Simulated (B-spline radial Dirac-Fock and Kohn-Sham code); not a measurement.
# X-ray scattering factor of Rf⁷⁰⁺

System: rutherfordium as Rf⁷⁰⁺ in the configuration [Ar] 3d10 4s2 4p4 (predicted ground configuration).

The computed values come from an atomic code on a B-spline grid: configuration-average Dirac-Fock orbitals. f₀ is the Fourier transform of the spherical electron density, S the Waller-Hartree incoherent function, and s = sin θ/λ.

| s (Å⁻¹) | f₀ | S |
| --- | --- | --- |
| 0 | 34.000 | 0.000 |
| 0.05 | 33.986 | 0.014 |
| 0.1 | 33.946 | 0.056 |
| 0.15 | 33.878 | 0.126 |
| 0.2 | 33.784 | 0.222 |
| 0.25 | 33.664 | 0.345 |
| 0.3 | 33.518 | 0.493 |
| 0.35 | 33.347 | 0.666 |
| 0.4 | 33.151 | 0.861 |
| 0.45 | 32.933 | 1.077 |
| 0.5 | 32.692 | 1.313 |
| 0.6 | 32.146 | 1.837 |
| 0.7 | 31.523 | 2.420 |
| 0.8 | 30.832 | 3.048 |
| 0.9 | 30.085 | 3.708 |
| 1 | 29.292 | 4.387 |
| 1.1 | 28.463 | 5.076 |
| 1.2 | 27.608 | 5.767 |
| 1.4 | 25.861 | 7.128 |
| 1.6 | 24.121 | 8.435 |
| 1.8 | 22.439 | 9.672 |
| 2 | 20.852 | 10.834 |
| 2.5 | 17.399 | 13.414 |
| 3 | 14.647 | 15.579 |
| 3.5 | 12.425 | 17.435 |
| 4 | 10.588 | 19.081 |
| 5 | 7.855 | 21.925 |
| 6 | 6.212 | 24.242 |

f₀ starts at the number of electrons, 34, and has fallen to half at s ≈ 2.57 Å⁻¹. The sum of ⟨r²⟩ over the electrons is 0.7368 bohr².
